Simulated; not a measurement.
A set of 12 reactions (ligand exchange), with CCSD(T)/CBS values in kJ/mol:

| reaction | ΔE |
| --- | --- |
| `[SiH3][SiH2][GeH3]` + `BO` → `BO[SiH2][GeH3]` + SiH₄ | -68.5 |
| `C=C=C(O)[SiH2]O` + `NC=O` → `O=CN[SiH2]O` + `C=C=CO` | -65.6 |
| `FC[SiH2][SiH2]F` + `C[SiH2]O` → `C[SiH2]O[SiH2]F` + `FC[SiH3]` | -143.5 |
| `N[SiH]([SeH])Br` + CH₃OH → `CO[SiH](N)Br` + H₂Se | -42.7 |
| `BB(Cl)OC` + H–F → `BB(F)OC` + HCl | -43.6 |
| `BC([SiH3])OC` + `O[AsH2]` → `[SiH3]O[AsH2]` + `BCOC` | -96.8 |
| `[SiH3][S][SbH][SiH3]` + NH₃ → `[NH2][SbH][SiH3]` + `[SiH3]S` | 86.8 |
| `O[CH2][GeH3]` + `CC(O)=S` → `CC(=S)[O][GeH3]` + CH₃OH | -23.4 |
| `CB/C(F)=C\O` + `NC=[Se]` → `CBNC=[Se]` + `O/C=C\F` | -95.8 |
| `F[SiH2][AlH][GeH3]` + `O=CO` → `O=C[O][GeH3]` + `F[SiH2][AlH2]` | 1.1 |
| `OC[SiH2]Cl` + H₂Se → `OC[SiH2][SeH]` + HCl | 36.8 |
| `[CH3][Sb]([OH])[GaH2]` + HI → `[GaH2][I]` + `[CH3][SbH][OH]` | -93.8 |

Computed with an electronic-structure code on PBE0-D4/def2-TZVP structures; ΔE is electronic, products minus reactants. CCSD(T)/CBS is the MP2 limit (def2-TZVPP, def2-QZVPP) plus CCSD(T) − MP2 in def2-TZVPP, frozen cores. This one scheme is used for every species. Double bonds are as drawn, so ΔE can hold a change between cis and trans. DFT in def2-TZVPP. B3LYP here is the variant with VWN-RPA as its local correlation; programs differ in this. def2 core potentials past Kr. For As, Br, Ga, Ge, I, Sb, Se outer-core shells are correlated without core-valence functions, which leaves a few kJ/mol of doubt a bond. Scalar relativity is left out up to krypton. One conformer a species, not always the lowest.

Question: Give the mean, mean absolute and largest difference (level minus CCSD(T)/CBS, kJ/mol) for: r2SCAN-D4, PBE0-D4, B3LYP-D4, ωB97X-V, B2PLYP, PBE0, B3LYP, HF/def2-TZVPP, SCS-MP2/def2-TZVPP, CCSD/def2-TZVPP, CCSD(T)/def2-TZVPP, MP2/def2-QZVPP, HF/CBS(def2), CCSD/CBS(def2). (Best estimate.)

Answer: the program gave:
```
             level   mean  mean absolute  largest
         r2SCAN-D4    3.9            5.3     15.8
           PBE0-D4    8.8            8.8     18.1
          B3LYP-D4    0.7            3.9     10.7
           ωB97X-V   -0.8            4.7     10.6
            B2PLYP   -2.6            5.1     -8.6
              PBE0    8.0            9.0     18.5
             B3LYP   -0.6            5.5    -12.8
     HF/def2-TZVPP  -15.9           18.2    -49.2
SCS-MP2/def2-TZVPP   -6.2            6.5    -14.1
   CCSD/def2-TZVPP   -4.3            4.4     -9.7
CCSD(T)/def2-TZVPP   -2.2            2.3     -7.7
    MP2/def2-QZVPP   -1.5            3.8     -8.1
      HF/CBS(def2)  -17.2           19.4    -51.0
    CCSD/CBS(def2)   -2.1            2.3     -8.0
```

The largest T1 diagnostic in the set is 0.017, for `CBNC=[Se]` (customary mark 0.02).

CCSD(T)/CBS is a level of theory with its own doubt, and the functionals carry their triple-zeta basis error, so these figures describe this set and don't rank the functionals.

Wall-clock times of runs on species here (2 to 14 atoms): PBE0-D4/def2-TZVPP single point (45 runs), 0.15 to 17 s each on 2 to 4 threads; r2SCAN-D4/def2-TZVPP single point (45 runs), 0.5 to 20 s each on 2 to 4 threads; wB97X-V/def2-TZVPP single point (45 runs), 0.4 to 31 s each on 2 to 4 threads; MP2/def2-QZVPP single point (34 runs), 4.8 to 69 s each on 2 to 4 threads, plus one NVIDIA H100 GPU for one of the runs; PBE0-D4/def2-TZVP relaxation (45 runs), 0.65 s to 4 min each on 2 to 4 threads, plus one NVIDIA H100 GPU for one of the runs; PBE0-D4/def2-TZVP vibrational analysis (37 runs), 1.2 s to 7.5 min each on 2 to 4 threads. They ran on various AMD EPYC, Arm Neoverse and Intel Xeon processors (where recorded). Some hosts and some GPUs were shared with other jobs. The program was a development build.
